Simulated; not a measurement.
Reactions of GeH7NO2Si (`O[SiH](O)[NH][GeH3]`).

Computed with an electronic-structure code on PBE0-D4/def2-TZVP structures; ΔE is electronic, products minus reactants. CCSD(T)/CBS adds triple-zeta CCSD(T) − MP2 to the extrapolated MP2 energy (def2 sets, frozen cores). This one scheme is used for every species. Functionals use def2-TZVPP. B3LYP here is the variant with VWN-RPA as its local correlation; programs differ in this. For Br, Ge outer-core shells are correlated without core-valence functions, which leaves a few kJ/mol of doubt a bond. Scalar relativity is left out up to krypton. Each species was taken in one conformer, which may not be the lowest.

```tsv
reaction	B3LYP-D4 (kcal/mol)	MP2/CBS(def2) (kcal/mol)	HF/CBS(def2) (kcal/mol)	CCSD(T)/CBS(def2) (kcal/mol)
`O[SiH](O)[NH][GeH3]` + `[OH][Al]([F])[Br]` → `O[SiH](F)[NH][GeH3]` + `[OH][Al]([OH])[Br]`	-0.5	0.0	-0.7	0.0
`O[SiH](O)[NH][GeH3]` + `[SiH3]C[SiH](Cl)Cl` → `O[SiH](O)C[SiH](Cl)Cl` + `[SiH3][NH][GeH3]`	2.1	2.5	3.5	2.8
`O[SiH](O)[NH][GeH3]` + `C[SiH2][SiH](Cl)Cl` → `C[SiH2][GeH3]` + `O[SiH](O)N[SiH](Cl)Cl`	-19.4	-20.2	-19.1	-19.7
`O[SiH](O)[NH][GeH3]` + `[OH][AlH2]` → `O[SiH](O)[O][AlH2]` + `[NH2][GeH3]`	-13.7	-13.0	-17.6	-13.4
`O[SiH](O)[NH][GeH3]` + `BNC=C` → `B[N]([GeH3])C=C` + `N[SiH](O)O`	3.8	1.6	6.3	2.2
`O[SiH](O)[NH][GeH3]` + `C[SiH2]O[SiH2]Cl` → `C[SiH2][O][GeH3]` + `O[SiH](O)N[SiH2]Cl`	5.4	6.0	6.8	6.0
`O[SiH](O)[NH][GeH3]` + `O[Si@H](Cl)[Si@H](F)Cl` → `F[SiH](Cl)[GeH3]` + `O[SiH](O)N[SiH](O)Cl`	-24.5	-25.3	-23.3	-24.8
`O[SiH](O)[NH][GeH3]` + `CCNC` → `CN[SiH](O)O` + `CC[NH][GeH3]`	5.2	5.5	6.2	5.5
`O[SiH](O)[NH][GeH3]` + `OCO[SiH2]O` → `[OH][GeH2][NH][SiH](O)O` + `OCO[SiH3]`	16.8	17.1	18.7	17.1
`O[SiH](O)[NH][GeH3]` + `F[SiH2]C#C[SiH2]Cl` → `F[SiH2]C#[C][GeH3]` + `O[SiH](O)N[SiH2]Cl`	-11.1	-11.2	-10.2	-11.2
```

Largest T1 diagnostic: 0.013, for `BNC=C`.

Wall times of runs on species here (5 to 13 atoms): PBE0-D4/def2-TZVPP single point (30 runs), 0.7 to 13 s each on 2 to 4 threads, plus one NVIDIA H100 GPU for 7 of the runs; PBE0-D4/def2-TZVP vibrational analysis (19 runs), 22 s to 9 min each on 2 to 4 threads, plus one NVIDIA H100 GPU for 2 of the runs. They ran on various AMD EPYC, Arm Neoverse and Intel Xeon processors (where recorded). Some hosts and some GPUs were shared with other jobs. The program was a development build.
